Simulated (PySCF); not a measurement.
# Vertical ionisation of several complexes

Computed with PySCF 2.14.0, PBE0, def2-SVP on the ligands and scalar-relativistic core potentials on the metal (def2; Stuttgart 1997 for actinides; CRENBL for Ra), no spin-orbit coupling, vacuum. One electron is taken off at the relaxed geometry; the lower of the one or two spin states computed is given. Charges are Mulliken's.

```csv
compound,state,point group,M–first ligand (Å),ionisation energy (eV),−ε(HOMO) (eV),state after,change of charge on M (e),spin on M after (e)
[PbCl5]−,singlet,C4v,2.501,5.91,4.05,doublet,0.03,-0.05
[RaF3(NH3)]−,singlet,C3v,2.437,4.45,2.46,doublet,0.39,0.00
[PbI3(H2O)]−,singlet,Cs,2.983,4.54,2.97,doublet,0.06,0.05
[NoOCl]−,singlet,Cs,1.954,1.51,0.02,doublet,0.65,0.14
[La(OH)4]−,singlet,"S4, nearly Td",2.256,4.19,2.38,doublet,0.28,-0.13
```

Problem. What follows for compound [Pb(SH)3]−, state singlet, point group C3, M–first ligand (Å) 2.676?

Solution. ionisation energy (eV): 3.51, −ε(HOMO) (eV): 1.74, state after: doublet, change of charge on M (e): 0.20, spin on M after (e): 0.06.

One start shape was tried for each compound. Distances are means of the shortest metal–ligand contacts. Small gap, closed shell not tested for a spin-broken solution: [NoOCl]−. Open shells may have lower solutions than those found. Unstable modes were found for [PbCl5]−.

Cost: 18 timed runs behind this (inputs of 3 to 9 atoms) needed 3.4 s to 7.5 min of wall time each (median 21 s), on 2 threads of Arm Neoverse V1 or Arm Neoverse V2. The hosts were shared with other jobs, which can slow a run.
